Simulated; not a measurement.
Correlation energies from several functionals, in hartree. Species: Re2+ [Xe] 4f14 5d5; Zr4+ [Kr]; Lu3+ [Xe] 4f14; Ra2+ [Rn]. Calculated with a radial shooting solver on a logarithmic mesh with Libxc functionals: non-relativistic Kohn-Sham, PBE, spin-polarised, spherical densities, point nucleus. Every spin shell is full or empty, so the densities are truly spherical. Functionals are evaluated on that one density, not self-consistently.

functional     Re2+     Zr4+     Lu3+     Ra2+
PW92        -7.5885  -3.4742  -7.1118  -9.1254
VWN5        -7.6207  -3.4898  -7.1417  -9.1615
PZ          -7.5879  -3.4725  -7.1156  -9.1364
Wigner      -3.8549  -1.9385  -3.7002  -4.6659
Chachiyo    -7.5005  -3.4277  -7.0321  -9.0294
PBE         -4.4350  -1.8551  -4.1288  -5.3955
PBEsol      -4.9693  -2.1174  -4.6316  -6.0316
P86         -4.9792  -2.1141  -4.6448  -6.0623
PW91        -4.7642  -2.0184  -4.4393  -5.7867
OP (B88)    -3.8546  -1.7764  -3.6441  -4.6355
revTPSS     -4.4661  -1.8825  -4.1632  -5.4366
SCAN        -4.4751  -1.8430  -4.1788  -5.4160
r2SCAN      -4.4892  -1.8595  -4.1951  -5.4371
Tao-Mo      -4.3315  -1.7780  -4.0325  -5.2781

Cost: 4 timed runs behind this took 0.19 to 0.33 s of wall time each, on one thread (processor not recorded).
